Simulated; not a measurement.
mer-Tb(sacac)3 (C15H21O3S3Tb). The state is a septet with charge 0. Geometry PBE-D4/def2-SVP, basis def2-TZVP.

| run | HOMO (eV) | LUMO (eV) |
| --- | --- | --- |
| A | -6.25 | -2.07 |
| B | -6.12 | -2.12 |
| C | -4.26 | -3.36 |
| D | -4.03 | -2.79 |

In the def2 sets Tb takes a core potential; there is no spin–orbit coupling. Single mean-field runs in def2-TZVP are fitted with def2-universal-jkfit. With an open 4f shell the SCF may have ended on a state above the lowest. Another isomer (septet) lies 0.03 eV lower at PBE0-D4/def2-TZVP; other spin states weren't run for this one.

HOMO and LUMO are taken over both spins.

Task: The runs used PBE, PBE0, r2SCAN, r2SCAN0. Estimate which is which.

Result: A r2SCAN0 (25 % exact exchange); B PBE0 (25 % exact exchange); C PBE (0 % exact exchange); D r2SCAN (0 % exact exchange). Exact exchange lowers occupied and raises empty levels; among semilocal functionals meta-GGAs tend to open the gap a little, and such runs are hard to tell apart. The gap grows from 0.90 eV (PBE) to 4.18 eV (r2SCAN0).

Time and hardware: 4 timed runs behind this (inputs of 43 atoms) took 24 to 46 s of wall time each, on one NVIDIA H100 GPU, with 2 threads of AMD EPYC 7R13. The hosts and some GPUs were shared, and the program was a development build.
